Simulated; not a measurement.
Program: an electronic-structure code.

The input (input.yaml):

```yaml
crystal:
  periodic: [false, false, false]
  atoms:
    - { symbol: C, position_ang: [-0.062181, -2.469609, 1.09694] }
    - { symbol: C, position_ang: [-0.592723, -1.666402, 0.164301] }
    - { symbol: "N", position_ang: [-0.174923, -0.35023, -0.020687] }
    - { symbol: C, position_ang: [-0.715229, 0.362099, -0.926455] }
    - { symbol: O, position_ang: [-0.348114, 1.626036, -1.139114] }
    - { symbol: Si, position_ang: [0.8837, 2.343283, -0.178421] }
    - { symbol: H, position_ang: [0.731413, -2.109067, 1.756195] }
    - { symbol: H, position_ang: [-0.412593, -3.496813, 1.214596] }
    - { symbol: H, position_ang: [-1.393903, -2.043966, -0.493364] }
    - { symbol: H, position_ang: [-1.516726, 0.027343, -1.610056] }
    - { symbol: H, position_ang: [2.174681, 1.632705, -0.358633] }
    - { symbol: H, position_ang: [0.970351, 3.715866, -0.738988] }
    - { symbol: H, position_ang: [0.476746, 2.394054, 1.248487] }
basis:
  gaussian: { orbitals: def2-SVP }
hamiltonian:
  xc: b3lyp
neb:
  order_check: false
  images: 7
  f_tol: 0.05
  max_iterations: 3
  final_atoms:
    - { symbol: C, position_ang: [-0.56570992, -3.33368903, 1.32462581] }
    - { symbol: C, position_ang: [-1.20881624, -2.59969493, 0.41029893] }
    - { symbol: "N", position_ang: [-0.70752735, -1.41783434, -0.09731842] }
    - { symbol: C, position_ang: [-0.31410548, -0.41063453, -0.5543503] }
    - { symbol: O, position_ang: [0.79257829, 2.13408855, -1.72562139] }
    - { symbol: Si, position_ang: [1.03257849, 3.32316038, -0.59729737] }
    - { symbol: H, position_ang: [0.40599796, -3.03293684, 1.72272789] }
    - { symbol: H, position_ang: [-1.01446382, -4.25997921, 1.68751707] }
    - { symbol: H, position_ang: [-2.18237802, -2.88829675, 0.00227984] }
    - { symbol: H, position_ang: [0.42411917, 1.28623222, -1.41310046] }
    - { symbol: H, position_ang: [1.62837524, 4.48914878, -1.30680158] }
    - { symbol: H, position_ang: [-0.23743089, 3.76874396, 0.06283988] }
    - { symbol: H, position_ang: [7.96728156, 8.90699073, 6.4990011] }
  initial_path: idpp
```

Command:

```bash
$ dft run input.yaml --threads 2 --pin off --max-ram 3072MiB --backend cpu --events-out ev --progress --plain --runs-dir out
```

Q: What happens when this is run, and what is wrong with the input?

A: One atom of the last end point was typed 6 Å (or 6 cell lengths) along each axis away from where it belongs. The program accepted the input, but its numbers aren't properties of this system. The run ended unconverged.

```
NEB end point (image 0): max|allowed force component| = 1.126e-2 eV/Å (the criterion of neb.relax_end_points is 1.000e-2)
WARN: NEB end point (image 8): max|allowed force component| = 5.601e-1 eV/Å (the criterion of neb.relax_end_points is 1.000e-2). That is over neb.f_tol: it is no minimum, so the barrier can be far off. Relax it first
NEB iter   1: max|band force component| = 7.416e0 eV/Å  barrier→ = 11.1242 eV  barrier← = 4.0789 eV  Δτ_max = 0.2000 Å  (597 SCF iters)
NEB iter   2: max|band force component| = 3.791e0 eV/Å  barrier→ = 9.3804 eV  barrier← = 2.3351 eV  Δτ_max = 0.2000 Å  (375 SCF iters)
NEB iter   3: max|band force component| = 8.358e0 eV/Å  barrier→ = 8.4608 eV  barrier← = 1.4155 eV  Δτ_max = 0.1023 Å  (398 SCF iters)
Error: NEB band did not converge after 3 iterations: max|band force component| = 8.36e0 eV/Å (threshold 5.0e-2); raise `neb.max_iterations` in a new run, which can start from the last band evaluated (`neb.initial_path`, with `crystal.atoms` and `neb.final_atoms` set to its first and last images), …
```

Cost: the B3LYP/def2-SVP path search behind this (13 atoms in its input) lasted 87 s of wall time on 2 threads of Arm Neoverse V2. The host was shared with other jobs. The program was a development build.
